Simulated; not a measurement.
The numbers below are computed, except where a source is named.
Q: The mean radii <r> (bohr) of the occupied orbitals of an atom or ion are listed with their occupations. Code: a radial shooting solver on a logarithmic mesh with Libxc functionals. Model: non-relativistic Kohn-Sham, LB94 model potential, spin-polarised, spherical densities, point nucleus.

| orbital | occ. | <r> |
|---|---|---|
| 1s down | 1 | 0.01573 |
| 1s up | 1 | 0.01573 |
| 2s up | 1 | 0.06496 |
| 2s down | 1 | 0.06499 |
| 2p up | 3 | 0.05471 |
| 2p down | 3 | 0.05475 |
| 3s up | 1 | 0.1516 |
| 3s down | 1 | 0.1515 |
| 3p up | 3 | 0.1423 |

Name the element and its charge. Open shells, if any, are filled with parallel spins first.

A: Z = 96, curium, charge +81: Cm81+ in [Ne] 3s2 3p3. The 1s radius gives Z: for a bare nucleus <r> = 1.5/Z, 0.01562 bohr for Z = 96, and screening makes it slightly larger (0.01573 here). The occupations add up to 15, and the charge is Z minus that.

The calculation behind this took 0.11 s of wall time on one thread (processor not recorded).
